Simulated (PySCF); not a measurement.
A GIAO shielding run with PySCF 2.14.0 with density-fitted response routines (density fitting, non-relativistic, gas phase) on SMILES CN(C)[SiH2]N(C)CC1CC1, C₇H₁₈N₂Si:

```
$ OMP_NUM_THREADS=1 python probes_run.py task.json out

{"job": {"kind": "nmr", "xc": "HF", "basis": "pcSseg-1", "pop": false}, "charge": 0, "multiplicity": 1}
C      2.977272     0.307726     1.000960
N      2.608620     0.104255    -0.376257
C      3.692224    -0.295102    -1.233304
Si     1.059624     0.617563    -0.959064
N     -0.169967    -0.013702     0.087710
C     -0.205065    -1.424344     0.390906
C     -1.325181     0.750849     0.494930
C     -2.604659     0.421255    -0.240671
C     -3.517775    -0.662023     0.255430
C     -3.926833     0.775620     0.370998
H      3.711749     1.128389     1.130101
H      3.427022    -0.605259     1.435056
H      2.085537     0.551109     1.598679
H      3.329563    -0.472617    -2.256592
H      4.495484     0.467159    -1.290693
H      4.160395    -1.232805    -0.876177
H      1.038242     0.132393    -2.378414
H      0.803892     2.096148    -0.953739
H     -0.433152    -1.591749     1.460593
H     -0.957956    -1.981092    -0.197605
H      0.781298    -1.870311     0.190734
H     -1.098268     1.820880     0.354434
H     -1.501053     0.610291     1.581824
H     -2.528009     0.528861    -1.328862
H     -4.026288    -1.293791    -0.477795
H     -3.232977    -1.185123     1.173265
H     -4.718843     1.148888    -0.282867
H     -3.919507     1.231269     1.366167
```

Hardware: 1 thread of an Arm Neoverse V1, shared host. The job also computes ring-centre shieldings.

**Question.** How large is the calculation?

**Answer.** 88 electrons, 267 basis functions and 1394 auxiliary functions.

**Question.** How long does it take, and how much memory does it need?

**Answer.** 44 s of wall time, with 10 SCF cycles and 7 response iterations; peak memory 1.3 GiB. Times on a shared host scatter by some tens of per cent.

**Question.** And these other runs on the same molecule and hardware: GIAO shielding at PBE0/pcSseg-1?

**Answer.** PBE0/pcSseg-1: 267 functions, 95 s.
